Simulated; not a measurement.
Reactions of `C[SiH2][SiH2]C=N`.

Isolated molecules relaxed with PBE0-D4/def2-TZVP; ΔE leaves out vibrations. CCSD(T)/CBS adds triple-zeta CCSD(T) − MP2 to the extrapolated MP2 energy (def2 sets, frozen cores). This one scheme is used for every species. For Se outer-core shells are correlated without core-valence functions, which leaves a few kJ/mol of doubt a bond. Scalar relativity is left out up to krypton. One conformer a species, not always the lowest.

Q: Order these by ΔE at CCSD(T)/CBS, lowest first. (Best estimate.)
A. `C[SiH2][SiH2]C=N` + `F[SiH](F)[SiH3]` → `N=C[SiH2]F` + `C[SiH2][SiH](F)[SiH3]`
B. `C[SiH2][SiH2]C=N` + `OCC=S` → `N=C[SiH2]O` + `C[SiH2]CC=S`
C. `C[SiH2][SiH2]C=N` + `B[Se]C=O` → `C[SiH2][Se]C=O` + `B[SiH2]C=N`
D. `C[SiH2][SiH2]C=N` → `C/C([SiH3])=N\[SiH3]`
E. `C[SiH2][SiH2]C=N` + H₂Se → `N=C[SiH2][SeH]` + `C[SiH3]`
F. `C[SiH2][SiH2]C=N` → `C[SiH2]C=N` + `[SiH2]`
G. `C[SiH2][SiH2]C=N` + `BN(C)[SiH2]N` → `N=C[SiH2][SiH2]N` + `BN(C)[SiH2]C`
H. `C[SiH2][SiH2]C=N` → `CC1[SiH2]N1[SiH3]`

A: B (-179.9 kJ/mol), E (-61.1 kJ/mol), H (-24.2 kJ/mol), D (-1.4 kJ/mol), G (+7.7 kJ/mol), A (+23.6 kJ/mol), C (+55.8 kJ/mol), F (+239.1 kJ/mol).

Largest T1 diagnostic: 0.016, for `B[Se]C=O`.

Wall times of runs on species here: PBE0-D4/def2-TZVP vibrational analysis (12 runs), 0.9 s to 3.4 min each. They ran on 2 to 4 threads of various AMD EPYC and Arm Neoverse processors (where recorded). Some shared hosts; development build.
